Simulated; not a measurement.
Input:
A basis named .json is the Basis Set Exchange file of that set.

Input:
```yaml
crystal:
  periodic: [false, false, false]
  atoms:
    - {symbol: Ga, position_ang: [-0.00000000, -0.00000000, -0.77799776]}
    - {symbol: Cl, position_ang: [0.00000000, 0.00000000, 1.41870179]}
basis:
  gaussian:
    orbitals: def2-QZVPPD.json
total_charge: 1
magnetization: {spin_polarized: true, initial_magnetization: 1}
correlation: {method: ccsd_t, electrons: outside_noble_gas}
```

### Question
What final total energy does it print?

### Answer
-2382.82933 Eh (CCSD(T)/def2-QZVPPD). The basis has 174 functions.

This state (charge 1, doublet) is run at the relaxed geometry of the species with charge 0 and multiplicity 3.
